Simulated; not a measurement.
Rn3+, configuration [Hg] 6p3.

Calculated with a radial shooting solver on a logarithmic mesh with Libxc functionals: scalar-relativistic Kohn-Sham, SCAN, spin-polarised, spherical densities, finite nucleus; open shells are filled with parallel spins first (spin-orbit coupling, left out, can overturn this in heavy ions); meta-GGA in the generalised Kohn-Sham scheme; Fermi nuclear charge, rms radius 5.6915 fm.

Energy parts (eV):
part                       energy
total                  -640795.68
kinetic                 734330.77
electron-nucleus      -1604669.85
Hartree                 240976.71
exchange-correlation    -11433.30

Orbitals (lengths in bohr, moments of r in powers of bohr; <r^-3> diverges for s and p1/2; r(max) is where P^2 peaks; r(90%) holds 90 % of the orbital's charge):
| orbital | occ. | eigenvalue (eV) | r(90%) | <r^-3> | r(max) |
|---|---|---|---|---|---|
| 1s up | 1 | -98696.51 | 0.0277 | - | 0.009125 |
| 1s down | 1 | -98696.43 | 0.0277 | - | 0.009125 |
| 2s up | 1 | -18031.43 | 0.0985 | - | 0.05338 |
| 2s down | 1 | -18031.38 | 0.0985 | - | 0.05338 |
| 2p up | 3 | -15295.34 | 0.0947 | 35870 | 0.04490 |
| 2p down | 3 | -15295.27 | 0.0947 | 35870 | 0.04490 |
| 3s up | 1 | -4460.622 | 0.239 | - | 0.1506 |
| 3s down | 1 | -4460.562 | 0.239 | - | 0.1506 |
| 3p up | 3 | -3683.119 | 0.248 | 8482 | 0.1517 |
| 3p down | 3 | -3683.048 | 0.248 | 8481 | 0.1517 |
| 3d up | 5 | -2935.182 | 0.233 | 993.8 | 0.1240 |
| 3d down | 5 | -2935.102 | 0.233 | 993.8 | 0.1240 |
| 4s up | 1 | -1094.833 | 0.510 | - | 0.3375 |
| 4s down | 1 | -1094.753 | 0.510 | - | 0.3375 |
| 4p up | 3 | -839.1740 | 0.551 | 2142 | 0.3574 |
| 4p down | 3 | -839.1042 | 0.551 | 2142 | 0.3574 |
| 4d up | 5 | -556.8187 | 0.591 | 225.6 | 0.3620 |
| 4d down | 5 | -556.7153 | 0.591 | 225.6 | 0.3621 |
| 4f up | 7 | -250.2933 | 0.639 | 47.95 | 0.3212 |
| 4f down | 7 | -250.1406 | 0.638 | 47.97 | 0.3212 |
| 5s up | 1 | -236.1513 | 1.09 | - | 0.7201 |
| 5s down | 1 | -236.1208 | 1.09 | - | 0.7202 |
| 5p down | 3 | -161.7101 | 1.24 | 441.5 | 0.8019 |
| 5p up | 3 | -161.6217 | 1.25 | 443.1 | 0.8005 |
| 5d up | 5 | -78.2996 | 1.59 | 34.69 | 0.9302 |
| 5d down | 5 | -77.9538 | 1.57 | 35.18 | 0.9305 |
| 6s up | 1 | -52.8045 | 2.56 | - | 1.632 |
| 6s down | 1 | -49.7596 | 2.50 | - | 1.609 |
| 6p up | 3 | -36.2737 | 3.05 | 65.59 | 1.933 |

The highest occupied level is 6p up at -36.274 eV. Spin moment in Bohr magnetons: 3. For comparison, the ionisation energy in NIST's Atomic Spectra Database is 37 eV (theoretical). In exact Kohn-Sham theory the highest level is minus the ionisation energy, but local and semilocal functionals leave it too shallow, through self-interaction and a potential that decays too fast; potentials with the right tail come closer. The spin density at the nucleus is -23.98 e/bohr^3 (1s -1.18, 2s 0.48, 3s 2.48, 4s 3.88, 5s 14.96, 6s -44.60). The density falls to 0.001 e/bohr^3 at r = 3.75 bohr. The electron density at the nucleus is 4.092e+06 e/bohr^3 (large components only).

Empty levels of this run are not shown, since the potential may be unsettled where no density lies.

Timing: the run behind this needed 0.39 s (wall time) on one thread (processor not recorded).
